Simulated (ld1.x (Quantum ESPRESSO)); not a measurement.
Results of a calculation; reference values are marked as such.
**Pseudopotentials across the periodic table**

Generated with ld1.x 7.5 (TM, RRKJ, ultrasoft, PAW), atompaw 4.2 or ONCVPSP 4.0.1. The cutoff is in Ry: for ld1.x and atompaw files where the sum of valence levels is converged to 10 mRy in a Bessel basis, for ONCV files where the hardest occupied wave has 1 mHa per electron of residual kinetic energy. The error is the largest all-electron minus pseudo excitation energy over each file’s own test configurations (ionisations up to +4, promotions, holes and added fractions of an electron), all of which were solved. The labels leave out finer settings (local radius, basis sizes, second energies), which also bear on the numbers. Spin-polarised tests are not counted. The rows are a selection from randomly drawn settings: files with unsolved tests, undetermined cutoffs or missed reference levels are left out.

A true bound ghost makes a file unfit for plane-wave use even where its test errors are small: the radial tests pick states by their node count and pass the ghost by.

| element | potential | cutoff (Ry) | largest error (meV) | bound ghosts |
| --- | --- | --- | --- | --- |
| As | RRKJ, PW91, scalar-relativistic, rc 1.30/1.45 (sp), local s, core correction yes, reference 4s2 4p3 | 50 | -336 | p |
| Pd | TM, LDA (PZ), scalar-relativistic, rc 2.45/3.00/1.60 (spd), local s, core correction yes, reference 4d8 5s0 5p0 | 70 | -398 | none |
| Pt | RRKJ, LDA (PZ), scalar-relativistic, rc 2.25/1.70/1.26 (spd), local s, core correction no, reference 5p6 5d8 6s0 6p0 | 100 | -263 | none |
| Po | ultrasoft, PBE, scalar-relativistic, rc 2.15/2.40 (sp), local smoothed, core correction yes, reference 6s2 6p4 | 6 | -484 | d |

(1) Fill in the row for S: TM, LDA (PZ), scalar-relativistic, rc 1.30/1.25 (sp), local smoothed, core correction yes, reference 3s1.75 3p4.25.

Answers

(1) cutoff 55 Ry, largest error +227 meV, bound ghosts: none.

Timing: 5 timed runs behind this took 1.1 to 2.6 s of wall time each (median 1.9 s), on one thread (processor not recorded).
